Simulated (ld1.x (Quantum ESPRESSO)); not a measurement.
**LDA (PZ) RRKJ dataset for iron, fully relativistic all-electron reference.**

The input file (ld1.x (Quantum ESPRESSO) 7.5):

```
&input
   title='Fe', zed=26., rel=2, dft='PZ', iswitch=3,
   config='[Ar] 3d6 4s2 4p0 4f-2', rel_dist='average',
   nld=7, rlderiv=2.70, eminld=-6.0, emaxld=5.0, deld=0.02
 /
 &inputp
   pseudotype=2, tm=.false., lloc=-1, rcloc=0.80,
   nlcc=.true., new_core_ps=.true., rcore=0.80,
   file_pseudopw='Fe.UPF', file_wfcaegen='ae.wfc', file_wfcncgen='nc.wfc', file_beta='beta', file_chi='chi'
 /
4
4S  1  0   2.00   0.00  2.45  2.45  0.0
3P  2  1   6.00   0.00  1.00  1.00  0.0
3D  3  2   6.00   0.00  1.50  1.50  0.0
4F  4  3  -2.00   0.10  2.50  2.50  0.0
 &test
   configts(1)='3p6 3d6 4s2 4p0'
 /
```

Command:

```bash
ld1.x < Fe.in > Fe.out
```

Resulting log (shortened: banner, matrices, multipoles, cross overlaps and the repeated all-electron block are left out):

```
[... start of the log left out ...]

     --------------------- Generating NC pseudopotential ---------------------

      Generating local potential from pseudized AE potential:
      Matching radius rcloc =   0.8000

      Local pseudo, rcloc= 0.792 Estimated cut-off energy=    39.14 Ry

      Computing core charge for nlcc:

       r > 0.80 : true rho core
      Core charge pseudized with two Bessel functions
      Integrated core pseudo-charge :   2.74

     Fully relativistic calculation: |psi|^2

     Wfc 4S LC norm =  0.99996862 SC norm =  0.00002914 missing  0.00000224

     Wfc 3P LC norm =  0.99969013 SC norm =  0.00030987 missing  0.00000000

     Wfc 3P LC norm =  0.99969564 SC norm =  0.00030435 missing  0.00000001

     Wfc 3D LC norm =  0.99981062 SC norm =  0.00018937 missing  0.00000001

     Wfc 3D LC norm =  0.99981219 SC norm =  0.00018720 missing  0.00000060

      Wfc   4S  rcut= 2.440  Estimated cut-off energy=       20.77 Ry
     l=   0 Node at 0.59416600
      This function has    1 nodes for 0 < r <    2.440

 %%%%%%%%%%%%%%%%%%%%%%%%%%%%%%%%%%%%%%%%%%%%%%%%%%%%%%%%%%%%%%%%%%%%%%%%%%%%%%
     Error in routine compute_phi (1):
     phi has nodes before r_c
 %%%%%%%%%%%%%%%%%%%%%%%%%%%%%%%%%%%%%%%%%%%%%%%%%%%%%%%%%%%%%%%%%%%%%%%%%%%%%%

     stopping ...
```

The run stopped because the RRKJ expansion in Bessel functions gave a pseudo-wave with a node inside its radius.

The run took about 0.14 s on one core of a shared server CPU.
